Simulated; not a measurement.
The numbers below are computed, except where a source is named.
Fm V, 96 electrons, occupied as [Rn] 5f10. Level of theory: Dirac Kohn-Sham, Wu-Cohen GGA, spin-unpolarised, spherical densities, point nucleus; open shells fill j = l - 1/2 first (a radial shooting solver on a logarithmic mesh with Libxc functionals).

Unscreened Slater integrals over Kohn-Sham orbitals (hartree). Large and small components are both included.

integral,value
"F0(5f7/2,5f7/2)",0.87214
"F2(5f7/2,5f7/2)",0.43567
"F4(5f7/2,5f7/2)",0.28550
"F6(5f7/2,5f7/2)",0.21003
"F0(5f7/2,5f5/2)",0.88301
"F2(5f7/2,5f5/2)",0.44117
"F4(5f7/2,5f5/2)",0.28923
"G2(5f7/2,5f5/2)",0.44041
"G4(5f7/2,5f5/2)",0.28882
"G6(5f7/2,5f5/2)",0.21255
"F0(5f7/2,6p3/2)",0.65892
"F2(5f7/2,6p3/2)",0.28002
"G2(5f7/2,6p3/2)",0.16576
"G4(5f7/2,6p3/2)",0.12552
"F0(5f7/2,6p1/2)",0.73736
"G4(5f7/2,6p1/2)",0.17882
"F0(5f5/2,5f5/2)",0.89431
"F2(5f5/2,5f5/2)",0.44723
"F4(5f5/2,5f5/2)",0.29343
"F0(5f5/2,6p3/2)",0.66291
"F2(5f5/2,6p3/2)",0.27673
"G2(5f5/2,6p3/2)",0.15783
"G4(5f5/2,6p3/2)",0.12044
"F0(5f5/2,6p1/2)",0.74314
"G2(5f5/2,6p1/2)",0.23646
"F0(6p3/2,6p3/2)",0.57344
"F2(6p3/2,6p3/2)",0.31580
"F0(6p3/2,6p1/2)",0.61357
"G2(6p3/2,6p1/2)",0.30889
"F0(6p1/2,6p1/2)",0.66873

Cost: the run behind this needed 0.23 s on one thread (processor not recorded).
